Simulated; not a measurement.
Reactions of `B[CH2][GeH2][SiH3]`.

Computed with an electronic-structure code on PBE0-D4/def2-TZVP structures; ΔE is electronic, products minus reactants. CBS: MP2 limit from def2 TZ/QZ plus the TZ coupled-cluster correction, frozen cores. This one scheme is used for every species. For Ge outer-core shells are correlated without core-valence functions, which leaves a few kJ/mol of doubt a bond. Scalar relativity is left out up to krypton. Each species was taken in one conformer, which may not be the lowest.

Question: Order these by ΔE at CCSD(T)/CBS, lowest first. (An estimate is asked.)
A. `B[CH2][GeH2][SiH3]` + NH₃ → `N[CH2][GeH2][SiH3]` + BH₃
B. `B[CH2][GeH2][SiH3]` + H–F → `B[CH2][GeH2][F]` + SiH₄
C. `B[CH2][GeH2][SiH3]` + `C[CH2][AlH][OH]` → `C[CH2][AlH][O][SiH3]` + `B[CH2][GeH3]`
D. `B[CH2][GeH2][SiH3]` → `BC[SiH3]` + `[GeH2]`
E. `B[CH2][GeH2][SiH3]` + silanol → `[SiH3][O][GeH2][SiH3]` + `BC`
F. `B[CH2][GeH2][SiH3]` + HCl → `[SiH3][GeH2][Cl]` + `BC`

Answer: C (-92.0 kJ/mol), F (-61.6 kJ/mol), B (-38.2 kJ/mol), E (-25.0 kJ/mol), A (+123.2 kJ/mol), D (+180.9 kJ/mol).

Largest T1 diagnostic: 0.012, for `[SiH3][O][GeH2][SiH3]`.

Wall-clock times of runs on species here (2 to 14 atoms): PBE0-D4/def2-TZVP relaxation (17 runs), 0.65 to 59 s each; PBE0-D4/def2-TZVP vibrational analysis (13 runs), 1.2 s to 3.4 min each. They ran on 2 to 4 threads of various AMD EPYC, Arm Neoverse and Intel Xeon processors (where recorded). Some hosts were shared with other jobs. The program was a development build.
